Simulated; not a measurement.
Values are calculated unless marked as measured or tabulated.
Species: Rf+. Configuration: [Rn] 5f14 6d1 7s2.

Code: a radial shooting solver on a logarithmic mesh with Libxc functionals. Model: non-relativistic Kohn-Sham, PBE, spin-unpolarised, spherical densities, point nucleus; relativity is left out, which matters for an element this heavy.

Energy parts (eV):
part                       energy
total                  -934476.22
kinetic                 934310.57
electron-nucleus      -2216660.16
Hartree                 362374.37
exchange-correlation    -14501.01

Orbitals (lengths in bohr, moments of r in powers of bohr; r(90%) holds 90 % of the orbital's charge):
| orbital | occ. | eigenvalue (eV) | <r^2> | <1/r> | r(90%) |
|---|---|---|---|---|---|
| 1s | 2 | -129593.9 | 0.0002819 | 103.4 | 0.0258 |
| 2s | 2 | -23045.57 | 0.004288 | 24.66 | 0.0926 |
| 2p | 6 | -22389.66 | 0.003138 | 24.71 | 0.0821 |
| 3s | 2 | -6047.387 | 0.02536 | 9.818 | 0.217 |
| 3p | 6 | -5717.523 | 0.02299 | 9.790 | 0.209 |
| 3d | 10 | -5101.018 | 0.01719 | 9.757 | 0.187 |
| 4s | 2 | -1627.991 | 0.1091 | 4.558 | 0.442 |
| 4p | 6 | -1468.971 | 0.1081 | 4.489 | 0.443 |
| 4d | 10 | -1170.666 | 0.1041 | 4.357 | 0.442 |
| 4f | 14 | -752.0235 | 0.09130 | 4.162 | 0.428 |
| 5s | 2 | -368.9659 | 0.4333 | 2.195 | 0.876 |
| 5p | 6 | -302.5127 | 0.4628 | 2.107 | 0.910 |
| 5d | 10 | -183.4862 | 0.5445 | 1.915 | 1.00 |
| 6s | 2 | -57.7537 | 2.180 | 0.9218 | 1.99 |
| 5f | 14 | -38.8850 | 0.9205 | 1.485 | 1.36 |
| 6p | 6 | -38.8625 | 2.727 | 0.8209 | 2.24 |
| 6d | 1 | -12.2078 | 5.933 | 0.5637 | 3.46 |
| 7s | 2 | -10.1400 | 14.66 | 0.3412 | 5.19 |

The highest occupied level is 7s at -10.140 eV. For comparison, the ionisation energy in NIST's Atomic Spectra Database is 14.35 eV (theoretical). In exact Kohn-Sham theory the highest level is minus the ionisation energy, but local and semilocal functionals leave it too shallow, through self-interaction and a potential that decays too fast; potentials with the right tail come closer. The density falls to 0.001 e/bohr^3 at r = 4.94 bohr. Summed over all electrons, <r^2> = 81.51 bohr^2, which gives a Langevin (diamagnetic) susceptibility term of -64.6 x 10^-6 cm^3/mol.

Beside tabulated values, note that spin-unpolarised runs miss the spin-polarisation part of the exchange energy of open shells.

The calculation behind this took 0.15 s on one thread (processor not recorded).
